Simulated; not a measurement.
Results of a calculation; reference values are marked as such.
The cadmium ion Cd3+, configuration [Kr] 4d8 5p1 (not the ground configuration). Level of theory: scalar-relativistic Kohn-Sham, PBEsol, spin-polarised, spherical densities, finite nucleus; open shells are filled with parallel spins first (spin-orbit coupling, left out, can overturn this in heavy ions); Fermi nuclear charge, rms radius 4.6087 fm (a radial shooting solver on a logarithmic mesh with Libxc functionals).

Normalised radial functions P(r) = r R(r), r in bohr:

r	4s down	4d down	5p down
0.001851	0.0849	0.0000	0.0009
0.002468	0.1077	0.0000	0.0015
0.003266	0.1343	0.0000	0.0025
0.004356	0.1660	0.0001	0.0041
0.005764	0.1999	0.0002	0.0067
0.007688	0.2352	0.0005	0.0111
0.01017	0.2645	0.0011	0.0178
0.01357	0.2804	0.0025	0.0284
0.01809	0.2686	0.0055	0.0442
0.02394	0.2146	0.0115	0.0657
0.03193	0.1011	0.0238	0.0938
0.04225	-0.0670	0.0467	0.1237
0.05635	-0.2712	0.0892	0.1478
0.07456	-0.4299	0.1576	0.1488
0.09945	-0.4405	0.2608	0.1060
0.1316	-0.2130	0.3839	0.0108
0.1755	0.2307	0.4946	-0.1216
0.2341	0.6365	0.5141	-0.2201
0.3097	0.6416	0.3637	-0.1947
0.4131	0.0826	0.0045	-0.0075
0.5465	-0.7200	-0.4606	0.2403
0.729	-1.2296	-0.8646	0.3629
0.9645	-1.1215	-1.0057	0.2089
1.286	-0.6444	-0.8623	-0.1773
1.702	-0.2416	-0.5684	-0.5572
2.27	-0.0523	-0.2764	-0.7260
3.028	-0.0059	-0.0937	-0.5964
4.006	-0.0003	-0.0204	-0.3172
5.343	0.0000	-0.0022	-0.0998
7.07	0.0000	-0.0001	-0.0178

4s down: eigenvalue -147.35 eV, 3 radial nodes at r = 0.0382, 0.153, 0.426 bohr, <r> = 0.871 bohr, 90 % of the charge inside 1.26 bohr. 4d down: eigenvalue -50.647 eV, 1 radial node at r = 0.414 bohr, <r> = 1.16 bohr, 90 % of the charge inside 1.79 bohr. 5p down (empty): eigenvalue -25.355 eV, 3 radial nodes at r = 0.135, 0.417, 1.14 bohr, <r> = 2.56 bohr, 90 % of the charge inside 3.69 bohr.

Cost: the run behind this took 0.2 s on one thread (processor not recorded).
